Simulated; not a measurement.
`Cl[SiH]1CN1` + H–F → `F[SiH]1CN1` + HCl at 400 K and 1 bar (ligand exchange at the Si–Cl bond).

Computed with an electronic-structure code on PBE0-D4/def2-TZVP structures; ΔE is electronic, products minus reactants. CCSD(T)/CBS adds triple-zeta CCSD(T) − MP2 to the extrapolated MP2 energy (def2 sets, frozen cores). This one scheme is used for every species.

```tsv
species	CCSD(T)/CBS energy (Eh)	H − E (kJ/mol)	S (J/(mol·K))
`Cl[SiH]1CN1`	-844.03308	163.1	328.6
H–F	-100.39570	36.5	182.2
`F[SiH]1CN1`	-484.06067	165.0	316.6
HCl	-460.38127	29.6	195.4
```

H − E and S are ideal-gas, rigid-rotor, harmonic terms from PBE0-D4/def2-TZVP, for one conformer and one mirror image of each species. 1 Eh = 2625.50 kJ/mol, R = 8.31446 J/(mol·K).

Question: By hand: ΔE, ΔH, ΔS and ΔG.

Answer: ΔE = (-484.06067) + (-460.38127) − (-844.03308) − (-100.39570) = -0.01316 Eh = -34.6 kJ/mol. Δ(H − E) = 165.0 + 29.6 − 163.1 − 36.5 = -5.0, so ΔH = -39.6 kJ/mol. ΔS = 316.6 + 195.4 − 328.6 − 182.2 = 1.2 J/(mol·K). ΔG = -39.6 − 400 × (1.2)/1000 = -40.1 kJ/mol.

Question: By hand: the equilibrium constant, and the temperature at which ΔG would vanish if ΔH and ΔS stayed fixed.

Answer: log₁₀ K = −ΔG/(RT ln 10) = 5.2. ΔH and −TΔS have one sign here, so there is no such temperature.

The number of gas molecules stays the same, so ΔS is small and ΔH decides. A doubt of 5 kJ/mol in ΔE shifts log₁₀ K by 0.7 here. Other conformers and mirror images would add mixing entropy, several J/(mol·K) or more a flexible species. These are equilibria of isolated gas molecules and say nothing of rates. Largest T1 diagnostic: 0.012 (customary marks: 0.02 for closed shells, 0.045 for open ones).

ΔS is within the doubt of such terms, so its sign, and with it that verdict, could turn.

Wall-clock times of runs on species here (2 to 8 atoms): PBE0-D4/def2-TZVP relaxation (4 runs), 0.65 to 37 s each; PBE0-D4/def2-TZVP vibrational analysis (4 runs), 1.2 s to 2.3 min each. They ran on 2 threads of Arm Neoverse V2 or Intel Xeon Platinum 8259CL (where recorded). Some hosts were shared with other jobs. The program was a development build.
